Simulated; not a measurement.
Reactions of CH$_{5}$BClFSi, SMILES `C[SiH2]B(F)Cl`.

Computed with an electronic-structure code on PBE0-D4/def2-TZVP structures; ΔE is electronic, products minus reactants. CCSD(T)/CBS adds triple-zeta CCSD(T) − MP2 to the extrapolated MP2 energy (def2 sets, frozen cores). This one scheme is used for every species. Double bonds are as drawn, so ΔE can hold a change between cis and trans. DFT in def2-TZVPP. B3LYP here is the variant with VWN-RPA as its local correlation; programs differ in this. Elements past krypton have def2 core potentials. For Br, Se, Sn outer-core shells are correlated without core-valence functions, which leaves a few kJ/mol of doubt a bond. Scalar relativity is left out up to krypton. One conformer a species, not always the lowest.

```
                                                                                                                                 reaction  B3LYP-D4 (kcal/mol)  ωB97X-V (kcal/mol)  CCSD/CBS(def2) (kcal/mol)  CCSD(T)/CBS(def2) (kcal/mol)
                                                                                `C[SiH2]B(F)Cl` + `C/N=C\N` → `C[SiH2]B(N)F` + `C/N=C/Cl`                 -1.8                -0.7                       -1.6                          -1.5
                                                                                           `C[SiH2]B(F)Cl` + HBr → `FB(Cl)Br` + `C[SiH3]`                -19.7               -19.7                      -20.2                         -20.2
                                                                            `C[SiH2]B(F)Cl` + `C=NC(=C)C` → `C=N[SiH2]C` + `C=C(C)B(F)Cl`                -25.1               -24.6                      -26.6                         -25.9
                                                                                      `C[SiH2]B(F)Cl` + `CBCC` → `C[SiH2]BCl` + `CBC(C)F`                 52.0                51.4                       52.7                          52.8
`C[SiH2]B(F)Cl` + `FC(F)(F)C1=CC(C(F)(F)F)=[O+][Al-]([F])([F])[O]1` → `F[B-]1(Cl)OC(C(F)(F)F)=CC(C(F)(F)F)=[O+]1` + `C[SiH2][Al]([F])[F]`                 24.0                22.3                       24.0                          22.9
                                                                                           `C[SiH2]B(F)Cl` + HCl → `FB(Cl)Cl` + `C[SiH3]`                -22.8               -22.8                      -22.4                         -22.2
                                                                                   `C[SiH2]B(F)Cl` + `C[SeH]` → `C[Se]B(F)Cl` + `C[SiH3]`                -19.8               -19.3                      -20.1                         -20.5
                                                                      `C[SiH2]B(F)Cl` + `N[Si](N)(O)O` → `C[SiH2]B(O)Cl` + `N[Si](N)(O)F`                -10.6               -10.5                      -10.9                         -11.0
                                                          `C[SiH2]B(F)Cl` + `[CH3][SnH2][SiH2]O` → `O[SiH2]B(F)Cl` + `C[SiH2][SnH2][CH3]`                 -1.0                -0.9                       -1.2                          -1.2
                                                                      `C[SiH2]B(F)Cl` + `C[SiH](F)CCl` → `FB(Cl)CCl` + `C[SiH2][SiH](C)F`                 -2.3                -1.7                       -1.4                          -1.3
```

Largest T1 diagnostic: 0.015, for `F[B-]1(Cl)OC(C(F)(F)F)=CC(C(F)(F)F)=[O+]1`.

Wall-clock times of runs on species here (2 to 17 atoms): PBE0-D4/def2-TZVPP single point (29 runs), 0.2 to 8.1 s each on 2 to 11 threads, plus one NVIDIA H100 GPU for 3 of the runs; B3LYP-D4/def2-TZVPP single point (29 runs), 0.25 to 8 s each on 2 to 11 threads, plus one NVIDIA H100 GPU for 3 of the runs; wB97X-V/def2-TZVPP single point (29 runs), 0.6 to 12 s each on 2 to 11 threads, plus one NVIDIA H100 GPU for 3 of the runs; PBE0-D4/def2-TZVP relaxation (29 runs), 0.65 to 92 s each on 2 to 11 threads, plus one NVIDIA H100 GPU for 3 of the runs; CCSD(T)/def2-TZVPP single point (29 runs), 0.25 s to 5.4 min each on 2 to 11 threads, plus one NVIDIA H100 GPU for 3 of the runs; PBE0-D4/def2-TZVP vibrational analysis (19 runs), 1.5 s to 3.8 min each on 2 to 4 threads. They ran on various AMD EPYC, Arm Neoverse and Intel Xeon processors (where recorded). Some hosts and some GPUs were shared, so the times are rough. The program was a development build.
